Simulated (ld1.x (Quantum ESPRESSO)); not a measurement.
**Cutoff test, Po, TM**

| Quantity | Value |
| --- | --- |
| Element | polonium (Po) |
| Generator | ld1.x (Quantum ESPRESSO) 7.5 |
| Type | norm-conserving Troullier–Martins (Kleinman–Bylander form) |
| Functional | revPBE |
| Relativity | scalar-relativistic |
| Frozen core | [Xe] 4f14 |
| Valence charge | 16 |
| Reference configuration | 5d10 6s2 6p4 |
| Partial waves | 6p (bound): rc 2.10 bohr; 5d (bound): rc 1.55 bohr; 6s (bound): rc 1.45 bohr |
| Local potential | the s channel |
| Core correction | Bessel-smoothed model core inside 1.20 bohr |

The pseudo-atom Hamiltonian at the reference potential is diagonalised in spherical Bessel functions j_l(qr) that vanish at 20 bohr, with q² up to the cutoff. All-electron valence levels (Ry): 6p -0.4092, 5d -2.4397, 6s -1.2382.

Q: How do the lowest levels (Ry) of each channel move with the cutoff, and are there ghosts?

A:

| cutoff (Ry) | p #1 | d #1 | d #2 | s #1 | f #1 | Σ f·Δε (mRy) |
| --- | --- | --- | --- | --- | --- | --- |
| 8 | -0.3927 | -0.2318 | 0.0602 | -1.0671 | 0.1081 | 22487.3 |
| 15 | -0.4082 | -0.8083 | 0.0544 | -1.0896 | 0.1081 | 16615.6 |
| 30 | -0.4091 | -2.0927 | 0.0500 | -1.2050 | 0.1081 | 3536.7 |
| 45 | -0.4092 | -2.4141 | 0.0494 | -1.2303 | 0.1081 | 272.1 |
| 60 | -0.4092 | -2.4389 | 0.0494 | -1.2337 | 0.1081 | 16.5 |
| 90 | -0.4092 | -2.4396 | 0.0494 | -1.2357 | 0.1081 | 6.4 |
| 140 | -0.4092 | -2.4397 | 0.0494 | -1.2374 | 0.1081 | 1.6 |
| 200 | -0.4092 | -2.4397 | 0.0494 | -1.2381 | 0.1081 | 0.3 |
| 400 | -0.4092 | -2.4397 | 0.0494 | -1.2382 | 0.1081 | 0.0 |

Result: no extra level below or beside the all-electron valence levels (p, d, s, f tested); 10 mRy is reached at 70 Ry and 1 mRy at 160 Ry.

The calculation behind this took 1.8 s (wall time) on one thread (processor not recorded).
